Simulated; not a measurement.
Gas-phase electronic energies from the program, PBE0-D4/def2-TZVP geometries. CBS: MP2 limit from def2 TZ/QZ plus the TZ coupled-cluster correction, frozen cores. Functionals use def2-TZVPP. B3LYP here is the variant with VWN-RPA as its local correlation; programs differ in this. Each species was taken in one conformer, which may not be the lowest. Close contacts that the SMILES don't draw, and that count in the energies: S···Al 2.50 Å in `[AlH2][CH](S)O[SiH3]`.

Reaction (formal exchange of groups at the Al–C bond): `C=[C]([AlH2])[SiH2]O` + `[SiH3]OCS` → `[AlH2][CH](S)O[SiH3]` + `C=C[SiH2]O`

`C=[C]([AlH2])[SiH2]O`:

```xyz
12

C     1.235   -1.128    0.688
C     0.475   -0.136    0.200
Al    1.396    1.358   -0.640
Si   -1.365   -0.256    0.318
O    -1.936   -0.029   -1.217
H     0.817   -2.017    1.166
H     2.325   -1.112    0.636
H     0.639    2.690   -1.047
H     2.963    1.197   -0.858
H    -1.769   -1.586    0.862
H    -1.925    0.799    1.213
H    -2.855    0.221   -1.319
```

`[SiH3]OCS`:

Cartesian coordinates in Å:
```
Si 0.132 1.143 -1.190
O 0.363 0.422 0.275
C 0.000 -0.906 0.526
S 0.384 -1.406 2.210
H 0.614 2.534 -1.047
H -1.311 1.124 -1.559
H 0.892 0.429 -2.253
H 0.567 -1.601 -0.104
H -1.067 -1.063 0.339
H -0.574 -0.676 2.804
```

`[AlH2][CH](S)O[SiH3]`:

Z-matrix (Å, degrees):
```
Al
S 1 2.500
C 1 1.967 2 49.0
H 1 1.584 2 105.6 3 -113.3
H 1 1.584 2 112.2 3 106.8
H 2 1.347 1 82.3 3 103.0
O 3 1.378 1 126.9 2 -112.5
H 3 1.098 1 114.5 2 96.8
Si 7 1.660 3 123.6 1 165.6
H 9 1.485 7 111.1 3 -79.6
H 9 1.488 7 109.2 3 40.8
H 9 1.480 7 105.9 3 160.8
```

`C=C[SiH2]O`:

Z-matrix (Å, degrees):
```
Si
C 1 1.857
O 1 1.649 2 111.4
H 1 1.491 2 108.7 3 122.7
H 1 1.484 2 111.0 3 -117.5
C 2 1.330 1 122.9 3 6.6
H 2 1.090 1 118.9 3 -173.1
H 3 0.958 1 117.3 2 72.7
H 6 1.087 2 121.4 1 0.7
H 6 1.086 2 122.4 1 -179.7
```

| level | ΔE (kJ/mol) |
| --- | --- |
| BLYP-D4 | -5.0 |
| B97M-V | -1.1 |
| BHLYP-D4 | 8.9 |
| CAM-B3LYP-D4 | 5.4 |
| B3LYP | 4.4 |
| r2SCAN0 | -2.9 |
| SCS-MP2/def2-TZVPP | 8.8 |
| MP2/def2-QZVPP | 4.7 |

**Question.** What does CCSD(T)/CBS give? (Estimate.)

**Answer.** The program gave: +2.5 kJ/mol. The listed levels differ from it by -7.5, -3.6, 6.4, 2.9, 1.9, -5.4, 6.3, 2.2 kJ/mol.

**Question.** What do rigid-rotor, harmonic-oscillator terms from PBE0-D4/def2-TZVP frequencies (298.15 K, 1 bar) make of the CCSD(T)/CBS value? (Estimate.)

**Answer.** The program gave: ΔZPE = -1.4 kJ/mol, ΔH = -0.1 kJ/mol, ΔS = -24 J/(mol·K), ΔG = +7.1 kJ/mol. Modes under 50 cm⁻¹ make the entropy rough.

Largest T1 diagnostic among the species: 0.013.

From r2SCAN to r2SCAN0 (25 % exact exchange), in def2-TZVPP and without D4, ΔE moves by +6.4 kJ/mol. In def2-TZVPP, CCSD(T) changes the Hartree–Fock value by −23.6 kJ/mol (the triples alone add −4.9 kJ/mol) and MP2 changes it by −22.1 kJ/mol. The D4 term adds −3.8 kJ/mol with B3LYP and −1.8 kJ/mol with PBE0; it sums over pairs of atoms, weighted by their polarisabilities, and B3LYP, whose exchange is more repulsive, gets the larger term.

CCSD(T)/CBS has its own doubt, a few kJ/mol and more with outer-core shells, so smaller differences from it don't rank the levels.

Wall times of runs on species here (10 to 12 atoms): BLYP-D4/def2-TZVPP single point (4 runs), 1 to 3.9 s each; BHLYP-D4/def2-TZVPP single point (4 runs), 1.6 to 6 s each; B3LYP-D4/def2-TZVPP single point (4 runs), 2.4 to 8.5 s each; B97M-V/def2-TZVPP single point (4 runs), 3.2 to 19 s each; PBE0-D4/def2-TZVP relaxation (4 runs), 16 s to 2.8 min each; PBE0-D4/def2-TZVP vibrational analysis (4 runs), 74 s to 4 min each. They ran on 2 to 4 threads of AMD EPYC 9R45 or Intel Xeon Platinum 8581C (where recorded). Some hosts were shared, so the times are rough. The program was a development build.
